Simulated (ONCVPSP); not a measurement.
Scattering properties, ONCV potential for boron

ONCVPSP 4.0.1 input, shortened (lines: element, Z, core and valence counts, functional; n l f; lmax; l rc ep ncon nbas qcut; lloc lpopt rc5 dvloc0; l nproj debl; icmod fcfact rcfact), LDA (Perdew-Wang 92), scalar-relativistic:

```
  B 5.00    1    2  -001012      upf
    1    0    2.00
    2    0    2.00
    2    1    1.00
    1
    0    1.45    0.00    4    8    5.00
    1    1.95    0.00    4    8    4.70
    4    5    1.10   -1.00
    0    2    4.00
    1    2    2.40
    1    0.70    0.00
```

The phase is arctan(r·R′/R) of the radial function R(r), unwrapped; energies in Ha, scanned from -2 to 5 Ha. A pole is an energy at which the radial function vanishes at the test radius. The pseudo phase is shifted by a multiple of π to meet the all-electron one at the reference energy, and phase errors are pseudo minus all-electron; the curves can meet again beyond the range given. Levels narrower than the energy grid can be missing from the lists of poles.

Problem. For each channel, where are the poles, and over which energies does the pseudopotential scatter like the atom?

Solution.

| channel | radius (bohr) | reference energy (Ha) | poles, all-electron | poles, pseudo | unbroken range about the reference energy with phases within 0.05 rad | phase error 1 Ha above the reference energy (rad) |
| --- | --- | --- | --- | --- | --- | --- |
| s | 1.47 | -0.34 | 2.28 | 2.28 | the whole range | -0.000 |
| p | 1.98 | -0.14 | 0.60, 4.76 | 0.60, 4.60 | the whole range | -0.002 |

Phases in the p channel:

```json
{"E (Ha)": "-1.98", "all-electron": "1.198", "pseudo": "1.197"}
{"E (Ha)": "-1.62", "all-electron": "1.130", "pseudo": "1.129"}
{"E (Ha)": "-1.26", "all-electron": "1.016", "pseudo": "1.014"}
{"E (Ha)": "-0.90", "all-electron": "0.782", "pseudo": "0.779"}
{"E (Ha)": "-0.54", "all-electron": "0.163", "pseudo": "0.161"}
{"E (Ha)": "-0.18", "all-electron": "-0.847", "pseudo": "-0.847"}
{"E (Ha)": "0.18", "all-electron": "-1.328", "pseudo": "-1.328"}
{"E (Ha)": "0.54", "all-electron": "-1.543", "pseudo": "-1.544"}
{"E (Ha)": "0.90", "all-electron": "-1.693", "pseudo": "-1.695"}
{"E (Ha)": "1.26", "all-electron": "-1.857", "pseudo": "-1.859"}
{"E (Ha)": "1.62", "all-electron": "-2.143", "pseudo": "-2.147"}
{"E (Ha)": "1.98", "all-electron": "-2.905", "pseudo": "-2.907"}
{"E (Ha)": "2.34", "all-electron": "-3.913", "pseudo": "-3.913"}
{"E (Ha)": "2.70", "all-electron": "-4.300", "pseudo": "-4.302"}
{"E (Ha)": "3.06", "all-electron": "-4.460", "pseudo": "-4.463"}
{"E (Ha)": "3.42", "all-electron": "-4.549", "pseudo": "-4.554"}
{"E (Ha)": "3.78", "all-electron": "-4.608", "pseudo": "-4.614"}
{"E (Ha)": "4.14", "all-electron": "-4.652", "pseudo": "-4.661"}
{"E (Ha)": "4.50", "all-electron": "-4.688", "pseudo": "-4.702"}
{"E (Ha)": "4.86", "all-electron": "-4.721", "pseudo": "-4.741"}
```

The ONCVPSP run behind this took 2.5 s of wall time on one thread (processor not recorded).
